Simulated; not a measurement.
Values are calculated unless marked as measured or tabulated.
Q: These are the eigenvalues of the occupied orbitals of an atom or ion with whole-number occupations (hartree). Level of theory: non-relativistic Kohn-Sham, LDA (Slater exchange, Perdew-Wang correlation), spin-unpolarised, spherical densities, point nucleus (a radial shooting solver on a logarithmic mesh with Libxc functionals).

1s: -4774.957
2s: -937.7924
2p: -914.1236
3s: -323.3237
3p: -311.8537
3d: -290.5541
4s: -151.6147
4p: -146.1996
4d: -136.4061

Which element is it, and in what charge state? The configuration may be excited.

A: Z = 103, lawrencium, charge +57: Lr57+ in [Kr] 4d10. The list shows which subshells hold electrons but not how many an open one holds; the 1s level, -4775 hartree, gives Z - s = 97.7 by -(Z - s)^2/2, which with screening narrows Z to a few neighbours, and the depths of the outer levels then fix element, charge and occupations together.

Run time: the calculation behind this needed 0.07 s (wall time) on one thread (processor not recorded).
